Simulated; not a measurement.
The first iterations of a band of FH + H4Sn (7 atoms, charge 0, multiplicity 1).

All numbers below come from RKS PBE-D4/def2-TZVP.

```json
{"movable images": "5", "climbing image": "yes", "spring": "5.0 eV/Å²", "optimiser": "quadratic models (default)", "start path": "through a guess of the saddle point", "force threshold": "0.05 eV/Å", "iteration limit": "60", "end points": "relaxed"}
```

Image 0:

```xyz
7
Properties=species:S:1:pos:R:3
Sn -0.721 -0.460 -0.395
H 0.988 -0.489 -0.092
H -1.067 -1.814 -1.386
H -1.529 -0.576 1.108
H -1.097 1.003 -1.198
H 1.621 0.775 0.737
F 1.805 1.561 1.226
```

Image 6:

```xyz
7
Properties=species:S:1:pos:R:3
Sn -0.969 0.194 -0.429
H 2.248 -1.041 1.128
H -0.346 -1.025 -1.461
H -1.424 -0.374 1.124
H -2.139 1.204 -1.172
H 2.083 -0.340 0.905
F 0.547 1.382 -0.095
```

| iteration | highest image above the first end (eV) | largest band force component (eV/Å) |
| --- | --- | --- |
| 1 | 1.138 | 1.681 |
| 2 | 1.070 | 2.157 |
| 3 | 0.954 | 1.075 |
| 4 | 0.867 | 0.606 |
| 5 | 0.865 | 1.221 |

Question: Does the band converge within its limit, and where does its top end?

Answer: The run converged. It ended after 16 iterations with the highest image 1.002 eV above the first end. A vibrational analysis at the climbing image gives one clearly imaginary mode, 935i cm⁻¹: a first-order saddle point. The orbitals stay closed-shell, which can raise the energy where a bond breaks towards radicals; this wasn't checked here.

The run took 2 min on 2 threads of Intel(R) Xeon(R) Platinum 8259CL CPU @ 2.50GHz (Skylake/Cascade Lake), with other jobs on the host, peak memory 0.18 GiB.
